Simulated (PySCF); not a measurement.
**Cm(3+) (curium, charge +3) across methods**

[Rn] 5f7, high-spin 8S determinant. Calculation: PySCF 2.14, in cc-pVTZ-X2C (11s10p8d6f3g1h, 161 functions); the spin-free X2C one-electron Hamiltonian (Gaussian nucleus).

| method | E (hartree) | mean ε 6p α (eV) | mean ε 6p β (eV) | mean ε 5f α (eV) | Σ⟨r²⟩ (bohr²) | ⟨S²⟩ |
| --- | --- | --- | --- | --- | --- | --- |
| LDA | -31208.95 | -51.256 | -48.528 | -32.259 | 50.10 | 15.753 |
| r2SCAN | -31225.98 | -51.810 | -48.595 | -32.404 | 49.95 | 15.756 |
| PBE | -31226.99 | -51.024 | -48.094 | -32.113 | 50.08 | 15.753 |
| UHF | -31217.56669 | -58.166 | -53.326 | -40.115 | 49.82 | 15.760 |

Estimate the same row for PBE0.

E (hartree) = -31226.12; mean ε 6p α (eV) = -53.068; mean ε 6p β (eV) = -49.779; mean ε 5f α (eV) = -34.345; Σ⟨r²⟩ (bohr²) = 49.93; ⟨S²⟩ = 15.754.

Spin-orbit coupling, which splits the p, d and f shells strongly at this Z, is absent.

Time and hardware: 5 timed runs behind this took 3.9 to 14 s of wall time each (median 6.6 s), on 2 threads of Arm Neoverse V2. The hosts were shared with other jobs. Work shared with other runs, such as the integrals, isn't counted.
